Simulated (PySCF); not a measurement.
**A survey of $^{31}$P NMR shifts**

PySCF calculation with GFN2-xTB geometry and GIAO PBE0/pcSseg-1 shieldings; in vacuum, fast rotation and ring inversion assumed for equivalent nuclei, no relativistic terms, one conformer.

Shieldings were converted by a linear fit to measured shifts: $^{31}$P (scatter 18.1 ppm rms vs H3PO4, solution or neat liquid). Occasional misses reach two or three times the rms, and more in compound classes unlike the fitted ones.

Q: Give the $^{31}$P shifts of `CSc1cpc(C=O)cp1`.

A: 
```csv
compound,environment,δ (ppm)
[CH3:1][S:2][c:3]1[cH:4][p:5][c:6]([CH:7]=[O:8])[cH:9][p:10]1,"P5: phosphorus bonded to 2 C, in a 6-membered ring",238.5
[CH3:1][S:2][c:3]1[cH:4][p:5][c:6]([CH:7]=[O:8])[cH:9][p:10]1,"P10: phosphorus bonded to 2 C, in a 6-membered ring",179.6
```

Q: Order these by $^{31}$P shift, lowest first.
A. CC(C)C[Si](P)(P)Cl
B. [SiH3]c1cpc2ccccc2c1
C. [SiH3]c1cpcc2ccccc12
D. CCN(CC)/P=C\F
E. CCCC[Si](P)(P)Cl

A: E (-204.5 ppm, phosphorus bonded to Si, 2 H), A (-189.1 ppm, phosphorus bonded to Si, 2 H), D (138.6 ppm, phosphorus bonded to C, N), C (182.2 ppm, phosphorus bonded to 2 C, in a 6-membered ring), B (200.9 ppm, phosphorus bonded to 2 C, in a 6-membered ring).

Time and hardware: 6 timed runs behind this (PBE0/pcSseg-1 NMR shielding; inputs of 16 to 21 atoms) took 52 s to 2.5 min of wall time each (median 72 s), on one thread of various Arm Neoverse processors (where recorded). Some hosts were shared with other jobs.
